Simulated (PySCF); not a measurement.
These 4 structures share the formula C6H6O3. Computed with PBE0-D3(BJ)/def2-SVP geometry optimisation, gas phase in PySCF. Energies are electronic, without zero-point or thermal terms, for one conformer each. No frequencies were run at this level. Point groups hold within 0.08 Å.

Task: Rank from lowest to highest electronic energy at this level (kcal/mol).
A. `[CH3:1][O:2][C:3](=[O:4])[c:5]1[cH:6][cH:7][o:8][cH:9]1` with C1–O2–C3–O4 0°, O2–C3–C5–C6 1°
B. `[CH3:1][O:2][C:3](=[O:4])[c:5]1[cH:6][cH:7][cH:8][o:9]1` with C1–O2–C3–O4 -1°, O2–C3–C5–C6 -179°
C. `[CH3:1][O:2][c:3]1[cH:4][cH:5][o:6][c:7](=[O:8])[cH:9]1` with C1–O2–C3–C4 180°
D. `[CH3:1][C:2](=[O:3])[O:4][c:5]1[cH:6][cH:7][cH:8][o:9]1` with C1–C2–O4–C5 179°, C2–O4–C5–C6 0°

Result: A (0.0), B (0.6), D (1.1), C (3.4).

Neighbours under 2.5 kcal/mol apart (COC(=O)c1ccoc1 and COC(=O)c1ccco1; COC(=O)c1ccco1 and CC(=O)Oc1ccco1; CC(=O)Oc1ccco1 and COc1ccoc(=O)c1) can change places with a better method, another conformer or zero-point energy.

```tsv
SMILES	E (Eh)	E rel (kcal/mol)	dipole (D)	point group	A, B, C (MHz)
COC(=O)c1ccoc1	-457.07303	0.0	1.97	–	4699, 1034, 852.2
COC(=O)c1ccco1	-457.07210	0.6	1.73	–	4587, 1095, 889.0
CC(=O)Oc1ccco1	-457.07134	1.1	1.26	near Cs	5004, 1051, 873.0
COc1ccoc(=O)c1	-457.06754	3.4	4.71	Cs	3125, 1301, 924.0
```

Run times: 4 timed runs behind this (PBE0-D3(BJ)/def2-SVP geometry optimisation; inputs of 15 atoms) needed 74 s to 4 min of wall time each, on one thread (processor not recorded).
